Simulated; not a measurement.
ClFH3OSi2 (`F[Si](Cl)O[SiH3]`) radical. Charge 0, multiplicity 2.

Cartesian coordinates in Å:
```
F -1.8492 0.8817 -1.3355
Si -0.3123 0.6235 -1.6739
Cl 0.5433 2.4330 -2.1022
O 0.4060 -0.0197 -0.3857
Si 0.3166 -0.8074 1.0603
H -0.6300 -1.9442 0.9494
H -0.1481 0.1372 2.1041
H 1.6737 -1.3041 1.3834
```

Problem. What are the harmonic wavenumbers in cm⁻¹ at PBE0-D4/def2-TZVP (finite differences of forces, unscaled)? (An estimate is asked.)

Solution. Computed: 5i, 26, 51, 193, 262, 354, 532, 637, 721, 730, 887, 954, 954, 972, 1138, 2240, 2247, 2257.

Wall-clock time of a run on this molecule: PBE0-D4/def2-TZVP vibrational analysis, 75 s. It ran on 4 threads of Intel Xeon 6975P-C. Shared host; development build.
